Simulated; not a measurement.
An input meant for B6P6 (charge 0, singlet; with a point charge).

```yaml
crystal:
  periodic: [false, false, false]
  atoms:
    - {symbol: B, position_ang: [-0.371346, -0.933223, -1.834650]}
    - {symbol: B, position_ang: [-0.943994, 0.453607, 0.499240]}
    - {symbol: B, position_ang: [0.879022, -0.611926, 0.398000]}
    - {symbol: B, position_ang: [0.619488, 1.050664, -0.205068]}
    - {symbol: B, position_ang: [0.662648, 0.933221, 1.343231]}
    - {symbol: B, position_ang: [0.040042, -0.731918, 1.805847]}
    - {symbol: P, position_ang: [-1.732902, 0.307634, -1.331151]}
    - {symbol: P, position_ang: [0.201054, 1.371511, -2.053900]}
    - {symbol: P, position_ang: [-1.763495, 0.018151, 2.179465]}
    - {symbol: P, position_ang: [1.099448, -1.868626, -1.015876]}
    - {symbol: P, position_ang: [0.232529, 0.579309, 3.185019]}
    - {symbol: P, position_ang: [1.077496, -0.568385, -2.970157]}
basis:
  gaussian: {orbitals: cc-pVTZ, point_charges: [{charge: 2.00, position_ang: [5.440, 0.591, 0.441]}]}
total_charge: 1
magnetization: {spin_polarized: true, initial_magnetization: 2}
hamiltonian: {xc: {name: B3LYP5}}
scf: {omitted_lower_state_checks: [starts]}
```

```sh
$ dft run in.yaml --threads 4 --pin off --events-out ev --progress --plain --max-ram 6963MiB
```

Output, abridged:

```
Error: a molecule whose nuclei and cores have a total charge of 120 cannot have a net charge of 1 together with 2 unpaired electrons
```

**Question.** What is wrong with this run?

**Answer.** The number of unpaired electrons doesn't fit the electron count. The input was rejected before any iteration.

Timing: the calculation behind this (12 atoms in its input) lasted 0.05 s of wall time on 4 threads of Arm Neoverse V1. The host was shared, so the time is rough. The program was a development build.
